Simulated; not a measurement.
Ds, configuration [Rn] 5f14 6d9 7s1 (a chosen configuration; the ground configuration is not known).

Method: scalar-relativistic Kohn-Sham, PBE, spin-polarised, spherical densities, finite nucleus; open shells are filled with parallel spins first (spin-orbit coupling, left out, can overturn this in heavy ions); Fermi nuclear charge, rms radius 6.05 fm (estimated from 0.836 A^(1/3) + 0.57 fm); computed with a radial shooting solver on a logarithmic mesh with Libxc functionals.

Energy parts (eV):
| part | energy |
|---|---|
| total | -1215650.01 |
| kinetic | 1583843.18 |
| electron-nucleus | -3217592.71 |
| Hartree | 436039.03 |
| exchange-correlation | -17939.51 |

Orbitals (lengths in bohr, moments of r in powers of bohr; r(90%) holds 90 % of the orbital's charge):
orbital	occ.	eigenvalue (eV)	<r>	r(90%)
1s up	1	-182918.3	0.01016	0.0193
1s down	1	-182918.3	0.01016	0.0193
2s up	1	-36898.03	0.04262	0.0674
2s down	1	-36897.99	0.04262	0.0674
2p up	3	-28088.05	0.04255	0.0700
2p down	3	-28088.02	0.04255	0.0700
3s up	1	-9832.149	0.1111	0.164
3s down	1	-9832.131	0.1111	0.164
3p up	3	-7474.987	0.1202	0.180
3p down	3	-7474.970	0.1202	0.180
3d up	5	-5985.794	0.1107	0.171
3d down	5	-5985.767	0.1107	0.171
4s up	1	-2772.247	0.2371	0.339
4s down	1	-2772.214	0.2371	0.339
4p up	3	-2008.889	0.2647	0.381
4p down	3	-2008.857	0.2647	0.381
4d up	5	-1441.914	0.2733	0.402
4d down	5	-1441.877	0.2733	0.402
4f up	7	-907.4061	0.2601	0.396
4f down	7	-907.3706	0.2601	0.396
5s up	1	-699.5643	0.4699	0.661
5s down	1	-699.4930	0.4699	0.661
5p up	3	-447.2075	0.5419	0.767
5p down	3	-447.1416	0.5419	0.767
5d up	5	-242.9108	0.6137	0.884
5d down	5	-242.8393	0.6136	0.884
5f up	7	-55.7218	0.7523	1.14
5f down	7	-55.5927	0.7514	1.14
6s up	1	-118.1140	0.9753	1.37
6s down	1	-117.8676	0.9742	1.37
6p up	3	-52.8829	1.231	1.76
6p down	3	-52.3854	1.227	1.76
6d up	5	-6.1068	1.942	3.02
6d down	4	-5.1892	1.943	3.04
7s up	1	-8.4154	2.635	3.89
7s down	0	-7.3895	2.677	3.98

The highest occupied level is 6d down at -5.189 eV. The configuration is held as typed, so some empty levels lie below it. Summed over all electrons, <r^2> = 79.50 bohr^2, which gives a Langevin (diamagnetic) susceptibility term of -63 x 10^-6 cm^3/mol. The electron density at the nucleus is 3.363e+07 e/bohr^3 (large components only). Spin moment in Bohr magnetons: 2. The spin density at the nucleus is 1224 e/bohr^3 (1s 4, 2s -1, 3s 1, 4s 1, 5s 1, 6s -32, 7s 1250).

Run time: the run behind this needed 0.38 s of wall time on one thread of Arm Neoverse V2. The host was shared, so the time is rough.
